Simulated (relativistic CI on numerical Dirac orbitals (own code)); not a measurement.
Energy levels of Mt⁵⁰⁺

Computed by Dirac-Coulomb-Breit CI, separate exchange-only KLI orbitals for each configuration, QED by a radiative potential, unscaled Slater integrals (own radial code, finite nucleus).

Configurations in the expansion (outside the closed core [Ar] 3d10): 4s2 4p6 4d10 4f13, 4s2 4p6 4d9 4f14, 4s2 4p6 4d10 4f12 5s, 4s2 4p6 4d10 4f11 5s2, 4s2 4p6 4d10 4f12 5p, 4s2 4p5 4d10 4f14, 4s2 4p6 4d10 4f11 5s 5p, 4s2 4p6 4d9 4f13 5s, 4s2 4p6 4d10 4f12 5d, 4s2 4p6 4d9 4f12 5s2, 4s2 4p6 4d10 4f11 5s 5d, 4s2 4p6 4d10 4f11 5p2, 4s2 4p6 4d8 4f14 5s, 4s 4p6 4d10 4f14, 4s2 4p6 4d10 4f12 5f, 4s2 4p6 4d9 4f13 5p, 4s2 4p6 4d9 4f12 5s 5p, 4s2 4p6 4d10 4f11 5p 5d, 4s2 4p6 4d8 4f14 5p, 4s2 4p6 4d10 4f12 6s, 4s2 4p6 4d10 4f12 5g, 4s2 4p6 4d8 4f13 5s2, 4s2 4p6 4d9 4f12 5p2, 4s2 4p6 4d10 4f11 5d2, 4s2 4p6 4d9 4f13 5d, 4s2 4p5 4d10 4f12 5s2, 4s2 4p6 4d10 4f12 6p, 4s2 4p6 4d8 4f14 5d, 4s2 4p5 4d9 4f14 5s, 4s2 4p5 4d10 4f13 5s, 4s2 4p6 4d10 4f12 6d, 4s2 4p6 4d10 4f12 7s, 4s2 4p6 4d9 4f13 6s, 4p6 4d10 4f14 5s. Levels of other configurations are missing.

The lowest level is 4s2 4p6 4d10 4f13 2F°_7/2, with 100 % of that term; Hund's rules for 4s2 4p6 4d10 4f13 give 2F° with J = 7/2, in agreement.

```csv
No.,Configuration,Term,J,E (eV),%,Next component (%),Lifetime (s)
1,4s2 4p6 4d10 4f13,2F°,7/2,0.000,100,,
2,4s2 4p6 4d10 4f13,2F°,5/2,32.572,100,,3.61e-06
3,4f12(3H) 5s,4H,13/2,391.932,93,7 2I,
4,4f12(3H) 5s,2H,11/2,394.072,62,30 4H,
5,4f12(3F) 5s,4F,9/2,394.268,62,35 2G,8.27e-08
6,4f12(3F) 5s,2F,7/2,395.645,41,38 2G,2.31e-08
7,4f12(1D) 5s,2D,5/2,402.595,52,31 4P,6.67e-08
8,4f12(1D) 5s,2D,3/2,403.059,54,21 2P,2.37e-07
9,4f12(1S) 5s,2S,1/2,415.643,43,41 4P,
10,4f12(3H) 5s,4H,11/2,424.469,69,31 2H,2.34e-06
11,4f12(3H) 5s,4H,9/2,424.493,73,21 2H,2.08e-06
12,4f12(3F) 5s,4F,7/2,426.618,63,22 2G,1.11e-07
13,4f12(1G) 5s,2G,9/2,427.256,38,32 4F,1.57e-06
14,4f12(3F) 5s,4F,5/2,428.073,65,33 2F,9.17e-08
15,4f12(3F) 5s,2F,7/2,428.428,55,19 4F,4.90e-08
16,4f12(3P) 5s,4P,5/2,434.660,55,31 2F,1.24e-07
17,4f12(3F) 5s,4F,3/2,435.148,37,33 2P,4.17e-07
18,4f12(1I) 5s,2I,13/2,436.327,93,7 4H,
19,4f12(1I) 5s,2I,11/2,436.504,92,7 2H,
20,4f12(3P) 5s,4P,3/2,439.262,66,32 2P,
21,4f12(3P) 5s,2P,1/2,440.746,68,31 4P,
22,4f12(3H) 5s,4H,7/2,457.773,69,27 2G,6.30e-08
23,4f12(3H) 5s,2H,9/2,459.167,47,26 4H,6.60e-07
24,4f12(1D) 5s,2D,3/2,465.015,44,40 4F,2.77e-07
25,4f12(1D) 5s,2D,5/2,465.432,43,27 2F,3.23e-08
26,4f12(1S) 5s,2S,1/2,481.641,56,27 4P,
27,4f12(3H) 5p,4G°,11/2,499.264,56,23 2H°,1.29e-11
28,4s2 4p6 4d9 4f14,2D,5/2,499.604,100,,2.44e-13
29,4f12(3H) 5p,2I°,13/2,500.605,43,26 4I°,1.25e-11
30,4f12(1G) 5p,2F°,7/2,501.499,32,32 4D°,1.28e-11
31,4f12(3F) 5p,2G°,9/2,502.433,36,27 2H°,1.25e-11
32,4f12(1D) 5p,2D°,3/2,509.597,36,30 2P°,1.28e-11
33,4f12(1D) 5p,2F°,5/2,510.116,45,25 2D°,1.25e-11
34,4f12(1S) 5p,2P°,1/2,522.745,56,31 4D°,1.26e-11
35,4f12(3H) 5p,4I°,11/2,531.715,52,20 2I°,1.25e-11
36,4f12(3H) 5p,4H°,9/2,531.956,32,32 4G°,1.26e-11
37,4f12(3F) 5p,4G°,7/2,533.927,29,26 2G°,1.27e-11
38,4f12(1G) 5p,2H°,9/2,534.929,35,27 2G°,1.23e-11
39,4f12(3F) 5p,4F°,5/2,535.074,39,27 4D°,1.26e-11
40,4f12(3F) 5p,2F°,7/2,536.286,32,29 4G°,1.21e-11
41,4f12(3P) 5p,4P°,3/2,541.652,25,21 2D°,1.27e-11
42,4f12(3P) 5p,2D°,5/2,542.760,28,24 4G°,1.23e-11
43,4f12(1I) 5p,2K°,13/2,543.438,67,28 2I°,1.25e-11
44,4f12(1I) 5p,2H°,11/2,544.318,60,34 2I°,1.24e-11
45,4f12(3P) 5p,4P°,1/2,545.740,52,28 4D°,1.28e-11
```

Energies count from the lowest computed level; ° marks odd parity; lifetimes are radiative, by E1, M1, E2, M2 decay to levels of this space only; some are left blank where a channel outside the calculation adds to the decay or the decay crosses a small, uncertain gap. Percentages are summed over parent terms; the parents shown are those of the largest component, closed shells are left out there.

The mean weight of the leading LS term, summed over parents, in these 45 levels is 55 %, and that of the leading jj configuration (from the same eigenvectors) 99 %, so jj coupling describes them better and the LS labels are nominal.

At this charge energies of transitions that change n are usually good to better than 1 %, and those within a shell (Δn = 0) to a few per cent.

LS names give the leading component of a level, which can be under half, so a name can repeat, a term be missing and a line seem to break the LS rules.

Time and hardware: the run behind this needed 17 s of wall time on one thread (processor not recorded).
